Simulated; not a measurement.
The numbers below are computed, except where a source is named.
Ionisation ladder of scandium, from Sc I to Sc XXI. Each ion is in the ground configuration listed by NIST, and IE = E(next ion) - E(this ion), with E = 0 for the bare nucleus. Code: a radial shooting solver on a logarithmic mesh with Libxc functionals. Model: Dirac Kohn-Sham, PBE, spin-unpolarised, spherical densities, finite nucleus; open shells fill j = l - 1/2 first; Fermi nuclear charge, rms radius 3.5459 fm.

Sc I: configuration [Ar] 3d1 4s2; E (hartree) -764.06190; IE, Delta-SCF (eV) 6.895; -e(HOMO) (eV) 3.246; HOMO 3d3/2; <r> HOMO (bohr) 1.87; IE, NIST (eV) 6.561; kind exp.; error (eV) +0.334
Sc II: configuration [Ar] 3d1 4s1; E (hartree) -763.80850; IE, Delta-SCF (eV) 12.766; -e(HOMO) (eV) 9.725; HOMO 4s1/2; <r> HOMO (bohr) 3.37; IE, NIST (eV) 12.800; kind exp.; error (eV) -0.034
Sc III: configuration [Ar] 3d1; E (hartree) -763.33936; IE, Delta-SCF (eV) 24.891; -e(HOMO) (eV) 17.928; HOMO 3d3/2; <r> HOMO (bohr) 1.57; IE, NIST (eV) 24.757; kind exp.; error (eV) +0.134
Sc IV: configuration [Ar]; E (hartree) -762.42464; IE, Delta-SCF (eV) 73.700; -e(HOMO) (eV) 64.416; HOMO 3p3/2; <r> HOMO (bohr) 1.13; IE, NIST (eV) 73.489; kind exp.; error (eV) +0.211
Sc V: configuration [Ne] 3s2 3p5; E (hartree) -759.71620; IE, Delta-SCF (eV) 92.984; -e(HOMO) (eV) 83.168; HOMO 3p3/2; <r> HOMO (bohr) 1.09; IE, NIST (eV) 91.95; kind semi-emp.; error (eV) +1.034
Sc VI: configuration [Ne] 3s2 3p4; E (hartree) -756.29910; IE, Delta-SCF (eV) 113.27; -e(HOMO) (eV) 102.97; HOMO 3p3/2; <r> HOMO (bohr) 1.06; IE, NIST (eV) 110.68; kind semi-emp.; error (eV) +2.6
Sc VII: configuration [Ne] 3s2 3p3; E (hartree) -752.13654; IE, Delta-SCF (eV) 134.46; -e(HOMO) (eV) 123.72; HOMO 3p3/2; <r> HOMO (bohr) 1.02; IE, NIST (eV) 138.0; kind semi-emp.; error (eV) -3.5
Sc VIII: configuration [Ne] 3s2 3p2; E (hartree) -747.19513; IE, Delta-SCF (eV) 157.25; -e(HOMO) (eV) 146.07; HOMO 3p1/2; <r> HOMO (bohr) 0.989; IE, NIST (eV) 158.1; kind semi-emp.; error (eV) -0.8
Sc IX: configuration [Ne] 3s2 3p1; E (hartree) -741.41633; IE, Delta-SCF (eV) 180.05; -e(HOMO) (eV) 168.54; HOMO 3p1/2; <r> HOMO (bohr) 0.962; IE, NIST (eV) 180.0; kind exp.; error (eV) 0.0
Sc X: configuration [Ne] 3s2; E (hartree) -734.79977; IE, Delta-SCF (eV) 226.44; -e(HOMO) (eV) 214.71; HOMO 3s1/2; <r> HOMO (bohr) 0.927; IE, NIST (eV) 225.18; kind semi-emp.; error (eV) +1.3
Sc XI: configuration [Ne] 3s1; E (hartree) -726.47809; IE, Delta-SCF (eV) 250.11; -e(HOMO) (eV) 238.20; HOMO 3s1/2; <r> HOMO (bohr) 0.908; IE, NIST (eV) 249.80; kind semi-emp.; error (eV) +0.3
Sc XII: configuration [Ne]; E (hartree) -717.28669; IE, Delta-SCF (eV) 687.63; -e(HOMO) (eV) 651.14; HOMO 2p3/2; <r> HOMO (bohr) 0.302; IE, NIST (eV) 687.4; kind exp.; error (eV) +0.3
Sc XIII: configuration [He] 2s2 2p5; E (hartree) -692.01660; IE, Delta-SCF (eV) 762.41; -e(HOMO) (eV) 724.58; HOMO 2p3/2; <r> HOMO (bohr) 0.295; IE, NIST (eV) 758; kind semi-emp.; error (eV) +4.7
Sc XIV: configuration [He] 2s2 2p4; E (hartree) -663.99872; IE, Delta-SCF (eV) 839.75; -e(HOMO) (eV) 800.66; HOMO 2p3/2; <r> HOMO (bohr) 0.288; IE, NIST (eV) 833; kind semi-emp.; error (eV) +6.6
Sc XV: configuration [He] 2s2 2p3; E (hartree) -633.13846; IE, Delta-SCF (eV) 919.51; -e(HOMO) (eV) 879.24; HOMO 2p3/2; <r> HOMO (bohr) 0.281; IE, NIST (eV) 927; kind semi-emp.; error (eV) -7.0
Sc XVI: configuration [He] 2s2 2p2; E (hartree) -599.34705; IE, Delta-SCF (eV) 1007.7; -e(HOMO) (eV) 966.09; HOMO 2p1/2; <r> HOMO (bohr) 0.273; IE, NIST (eV) 1008.6; kind semi-emp.; error (eV) -0.9
Sc XVII: configuration [He] 2s2 2p1; E (hartree) -562.31416; IE, Delta-SCF (eV) 1092.2; -e(HOMO) (eV) 1049.7; HOMO 2p1/2; <r> HOMO (bohr) 0.267; IE, NIST (eV) 1093.5; kind semi-emp.; error (eV) -1.3
Sc XVIII: configuration [He] 2s2; E (hartree) -522.17729; IE, Delta-SCF (eV) 1215.3; -e(HOMO) (eV) 1179.4; HOMO 2s1/2; <r> HOMO (bohr) 0.305; IE, NIST (eV) 1213.1; kind semi-emp.; error (eV) +2.2
Sc XIX: configuration [He] 2s1; E (hartree) -477.51659; IE, Delta-SCF (eV) 1285.2; -e(HOMO) (eV) 1250.8; HOMO 2s1/2; <r> HOMO (bohr) 0.302; IE, NIST (eV) 1288.0; kind theory; error (eV) -2.8
Sc XX: configuration [He]; E (hartree) -430.28656; IE, Delta-SCF (eV) 5706.0; -e(HOMO) (eV) 5548.4; HOMO 1s1/2; <r> HOMO (bohr) 0.0723; IE, NIST (eV) 5674.9; kind theory; error (eV) +31.1
Sc XXI: configuration 1s1; E (hartree) -220.59516; IE, Delta-SCF (eV) 6002.7; -e(HOMO) (eV) 5861.8; HOMO 1s1/2; <r> HOMO (bohr) 0.0712; IE, NIST (eV) 6033.8; kind theory; error (eV) -31.1

Reference values: NIST Atomic Spectra Database (exp. = measured, semi-emp. = semi-empirical, theory = theoretical value adopted there). Errors are taken from the NIST values before rounding. The ionisation energy per charge of the ion left behind rises most, in proportion, at Sc XX ([He]), from 67.642 to 285.30 eV. Against the entries that are not theoretical the mean signed error is +0.4 % and the largest +5.1 %. Spin polarisation and multiplet splitting are left out, so open shells lie too high by an amount that depends on their filling.

Beside tabulated values, note that spin-unpolarised runs miss the spin-polarisation part of the exchange energy of open shells.

Run times: 21 timed runs behind this took 0.02 to 0.08 s of wall time each (median 0.04 s), on one thread (processor not recorded).
